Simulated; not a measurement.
Method: scalar-relativistic Kohn-Sham, PBE, spin-polarised, spherical densities, finite nucleus; open shells are filled with parallel spins first (spin-orbit coupling, left out, can overturn this in heavy ions); Fermi nuclear charge, rms radius of each element as measured or else 0.836 A^(1/3) + 0.57 fm; computed with a radial shooting solver on a logarithmic mesh with Libxc functionals. Response by self-consistent Sternheimer equations with the Hartree and adiabatic LDA kernel, the relativistic mass of each level held fixed and spin-orbit coupling left out. For heavy and open-shell atoms this level of theory can miss by tens of per cent. Rank Sm, Rh, Fe+, B+, Sg2+, I, F3+, Li (NIST ground configurations) by static dipole polarisability, largest first.

Answer. Sm 185.5, Li 137.7, Rh 54.51, I 34.51, Fe+ 24.23, Sg2+ 21.38, B+ 10.53, F3+ 0.9159 bohr^3.

Cost: 8 timed runs behind this took 0.18 to 2.8 s of wall time each (median 1.2 s), on one thread (processor not recorded).
